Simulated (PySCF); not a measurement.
## Finite-field polarisability of C⁻ (carbon, charge -1)

[He] 2s2 2p3, high-spin 4S determinant. Computed with PySCF 2.14 in aug-cc-pVTZ with one added diffuse shell each of s, p, d, f type (6s5p4d3f, 62 functions), with no relativity, point nucleus. Frozen: 1s2. Energy changes in a uniform field (μhartree):

```
axis  F (au)        HF       MP2      CCSD   CCSD(T)
   x   0.002   -98.761  -128.639  -137.923  -151.898
   x   0.004  -399.547  -523.550  -563.833  -623.404
```

Derive α along x at CCSD(T) from the two fields.

With ΔE = −αF²/2 − γF⁴/24, α = −(16 ΔE(F) − ΔE(2F))/(6F²) = 75.29 bohr³.

And the mean polarisability at each level?

HF 49.19, MP2 63.94, CCSD 68.46, CCSD(T) 75.29 bohr³.
